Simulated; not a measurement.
Results at the PBE0-D4/def2-TZVP geometry: HOMO–LUMO gap (ωB97M-V/def2-TZVPP) 12.80 eV; HOMO–LUMO gap (PBE0/def2-TZVPP) 9.10 eV; HOMO energy (B3LYP/def2-TZVPP) -8.37 eV.

Each molecule was computed in one conformer, which needn't be the lowest.

Which molecule gave them?
A. `[SiH3]CC[SiH3]`
B. `C[SiH2]C[SiH3]`
C. `CN([SiH2]F)[SiH2]F`
D. `N[SiH2]N[SiH2]N`

B. The others give `[SiH3]CC[SiH3]`: 12.10, 8.39, -7.82; `N[SiH2]N[SiH2]N`: 11.69, 7.94, -7.02; `CN([SiH2]F)[SiH2]F`: 12.41, 8.47, -7.83.

B3LYP here is the variant with VWN-RPA as its local correlation; programs differ in this.

Wall time of a run on species here: PBE0-D4/def2-TZVP vibrational analysis, 4 min. It ran on 4 threads of Arm Neoverse V1. Shared host; development build.
